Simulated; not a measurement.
Values are calculated unless marked as measured or tabulated.
Lr II, 102 electrons, occupied as [Hg] 5f14 6p4 7s2 6f2 (not the ground configuration). Code: a radial shooting solver on a logarithmic mesh with Libxc functionals. Model: Dirac Kohn-Sham, PBE, spin-unpolarised, spherical densities, point nucleus; open shells are shared between the two j in proportion to 2j + 1.

X-ray form factor f0, the Fourier transform of the density (f0(0) = 102):

sin(theta)/lambda (1/angstrom)  f0 (electrons)
0.05                                    99.908
0.1                                     96.239
0.15                                    92.282
0.2                                     87.930
0.25                                    83.403
0.3                                     78.888
0.4                                     70.313
0.5                                     62.803
0.6                                     56.545
0.8                                     47.168
1                                       40.536
1.25                                    34.325
1.5                                     29.321
2                                       21.532

The run behind this took 0.35 s (wall time) on one thread (processor not recorded).
